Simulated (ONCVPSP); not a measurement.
# Mo (Z = 42): ONCV pseudisation with PBEsol, scalar-relativistic reference atom.

ONCVPSP 4.0.1 input, shortened (lines: element, Z, core and valence counts, functional; n l f; lmax; l rc ep ncon nbas qcut; lloc lpopt rc5 dvloc0; l nproj debl; icmod fcfact rcfact), PBEsol, scalar-relativistic:

```
  Mo 42.00    7    3  -116133      upf
    1    0    2.00
    2    0    2.00
    2    1    6.00
    3    0    2.00
    3    1    6.00
    3    2   10.00
    4    0    2.00
    4    1    6.00
    4    2    5.00
    5    0    1.00
    3
    0    2.35    0.00    4    9    2.80
    1    1.70    0.00    3    6    7.80
    2    2.30    0.00    3    8    8.30
    3    2.40    0.02    3    7    4.30
    4    3    1.60    2.00
    0    2    3.80
    1    1    4.00
    2    2    1.90
    3    2    1.70
    3    2.00    1.70
```

All-electron outer shells of the reference configuration (PBEsol, scalar-relativistic, ld1.x):

```
shell  level (eV)  outermost node (bohr)  outermost maximum (bohr)
   4s      -64.30                   0.51                      0.99
   4p      -38.46                   0.52                      1.06
   5s       -4.12                   1.34                      2.93
   4d       -3.77                   0.53                      1.38
```

(1) Does this generation succeed?

Answers

(1) No. ONCVPSP 4.0.1 stopped with "ERROR pspot: first pseudo wave function has node, program will stop": the optimised pseudo-wave of the first projector has a node, so the radial equation cannot be inverted for a potential. It happened in the f channel.

Run time: the ONCVPSP run behind this lasted 2.4 s of wall time on one thread (processor not recorded).
